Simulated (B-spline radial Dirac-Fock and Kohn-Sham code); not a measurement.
Scattering functions of Th⁵²⁺

System: the Th⁵²⁺ ion in the configuration [Kr] 4d2.

Model: Dirac-Fock densities. Program: a radial finite-basis atomic code. f₀ is the Fourier transform of the spherical electron density, S the Waller-Hartree incoherent function, and s = sin θ/λ.

```
s (Å⁻¹)      f₀       S
      0  38.000   0.000
   0.08  37.926   0.070
   0.09  37.906   0.088
   0.11  37.859   0.132
   0.14  37.773   0.212
   0.16  37.704   0.277
    0.2  37.539   0.429
   0.24  37.339   0.613
   0.29  37.042   0.885
   0.35  36.618   1.267
   0.43  35.949   1.861
   0.51  35.171   2.535
   0.62  33.951   3.561
   0.75  32.337   4.865
   0.91  30.191   6.523
    1.1  27.572   8.465
   1.33  24.528  10.686
   1.61  21.264  13.146
   1.95  18.099  15.752
   2.36  15.263  18.349
   2.85  12.701  20.835
   3.45  10.156  23.338
   4.17   7.788  25.852
```

f₀ starts at the number of electrons, 38, and has fallen to half at s ≈ 1.85 Å⁻¹. The sum of ⟨r²⟩ over the electrons is 1.581 bohr².

Values without a named source are computed, but for edge energies of neutral atoms, which are taken from tables.
